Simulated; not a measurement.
Isoelectronic series with 42 electrons, all held in the configuration [Kr] 4d5 5s1, which need not be the ground one along the series. All-electron calculation, scalar-relativistic Kohn-Sham, r2SCAN, spin-polarised, spherical densities, finite nucleus; open shells are filled with parallel spins first (spin-orbit coupling, left out, can overturn this in heavy ions); meta-GGA in the generalised Kohn-Sham scheme; Fermi nuclear charge, rms radius of each element as measured or else 0.836 A^(1/3) + 0.57 fm. Program: a radial shooting solver on a logarithmic mesh with Libxc functionals. Total energies (hartree) and orbital eigenvalues (hartree):

ion    E (hartree)      4d up      5s up    4p down
Mo     -4049.36168   -0.17709   -0.17936   -1.34682
Sn8+   -6157.35311   -5.85687   -3.99681   -8.15753
Ce16+   -8764.9380  -16.11821  -10.90668  -19.67349
Dy24+  -11895.9983  -30.58278  -20.75228  -35.56366
W32+   -15583.5125  -49.19375  -33.61002  -55.85353
Pb40+  -19870.9801  -71.95524  -49.64208  -80.64331
Th48+  -24815.8082  -98.89715  -69.08923  -110.0759
Cf56+  -30497.7441  -130.0641  -92.29651  -144.3293
Sg64+  -37025.6853  -165.5116  -119.7491  -183.6168
Fl72+  -44557.5827  -205.3028  -152.1481  -228.1886

4d up drops below 5s up between Mo and Sn8+.

Run times: 10 timed runs behind this took 0.23 to 0.26 s of wall time each (median 0.24 s), on one thread (processor not recorded).
